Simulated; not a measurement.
Trial structure: C4H5Si (intended: SMILES [C]1=C[SiH2]C=C1), positions of Si3 and C4 exchanged.

```xyz
10

C     -0.9397     1.1660    -0.3632
C      0.3369     1.4166    -0.2489
Si    -0.5275    -1.0813     0.1540
C      1.1791    -0.2692     0.2106
C     -1.4564    -0.1618    -0.1583
H      0.8320     2.3596    -0.3779
H      1.7810    -0.2259     1.5416
H      2.0923    -0.7242    -0.8358
H     -0.7846    -2.1142     0.3336
H     -2.5133    -0.3655    -0.2557
```
Charge 0, spin multiplicity 2.

Q: Does this structure survive relaxation with B3LYP (VWN5)/def2-TZVP, unrestricted, and what comes out?

A: After 26 energy evaluations the energy has fallen by 1040.5 kJ/mol and the exchanged ring survives as an isomer of the intended radical: no atom migrates, the bond lengths adjust and the ring puckers. Three bonds of C4 start at lengths suited to silicon and shorten enough to be newly counted as bonds: C2–C4 (1.94 → 1.50 Å), C4–H7 (1.46 → 1.09 Å), C4–H8 (1.46 → 1.10 Å). The end point (C1): minimum.

Final geometry:
Bond lengths (Å): C1–C2 1.349, C1–C5 1.403, C2–C4 1.496, C2–H6 1.083, Si3–C4 1.912, Si3–C5 1.773, Si3–H9 1.486, C4–H7 1.089, C4–H8 1.101, C5–H10 1.080; angles (°): C2–C1–C5 123.3, C1–C2–C4 113.5, C1–C2–H6 124.2, C4–C2–H6 121.5, C4–Si3–C5 95.3, C4–Si3–H9 121.4, C5–Si3–H9 121.8, C2–C4–Si3 101.2, C2–C4–H7 114.4, C2–C4–H8 111.5, Si3–C4–H7 121.2, Si3–C4–H8 100.0, H7–C4–H8 107.6, C1–C5–Si3 104.1, C1–C5–H10 124.4, Si3–C5–H10 131.5.

Another start of this set ends 82.7 kJ/mol lower at this level (the intended structure, SMILES [C]1=C[SiH2]C=C1; Cs). At the end point <S²> = 0.76. Bonds are judged by distance (1.2 times the sum of covalent radii, 1.32 for bridging hydrogen, 1.5 where pieces are held stiffly; atoms across a flat four-ring of two O, N, S or halogen bridges, and doubly bridged s-block atoms, are not joined).
